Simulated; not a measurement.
`B[TeH]` + `C=C=O` → `O=C=C[TeH]` + BH₃  (formal exchange of groups at a Te–B bond)

Gas-phase electronic energies from the program, PBE0-D4/def2-TZVP geometries. CCSD(T)/CBS adds triple-zeta CCSD(T) − MP2 to the extrapolated MP2 energy (def2 sets, frozen cores). This one scheme is used for every species. Functionals use def2-TZVPP. Elements past krypton have def2 core potentials. For Te outer-core shells are correlated without core-valence functions, which leaves a few kJ/mol of doubt a bond.

```tsv
level	ΔE (kJ/mol)
BLYP-D4	105.7
CAM-B3LYP-D4	105.9
CAM-B3LYP	108.4
CCSD(T)/def2-SVP	117.3
```

What does CCSD(T)/CBS give? (An estimate is asked.)

The program gave: +107.6 kJ/mol. The listed levels differ from it by -1.9, -1.7, 0.8, 9.7 kJ/mol.

Largest T1 diagnostic among the species: 0.016.

The D4 term adds −4.3 kJ/mol with B3LYP and −2.4 kJ/mol with PBE0; it sums over pairs of atoms, weighted by their polarisabilities, and B3LYP, whose exchange is more repulsive, gets the larger term. At CCSD(T), def2-SVP lies +9.7 kJ/mol from the extrapolated value and def2-TZVPP +0.8 kJ/mol.

B3LYP here is the variant with VWN-RPA as its local correlation; programs differ in this.

CCSD(T)/CBS has its own doubt, a few kJ/mol and more with outer-core shells, so smaller differences from it don't rank the levels.

Wall times of runs on species here (4 to 6 atoms): CCSD(T)/def2-SVP single point (4 runs), 0.3 to 2.9 s each; PBE0-D4/def2-TZVPP single point (4 runs), 0.45 to 2 s each; PBE0-D4/def2-TZVP relaxation (4 runs), 2 to 22 s each; PBE0-D4/def2-TZVP vibrational analysis (4 runs), 3.5 to 63 s each. They ran on 2 threads of Arm Neoverse V1 or Arm Neoverse V2 (where recorded). Some hosts were shared, and the program was a development build.
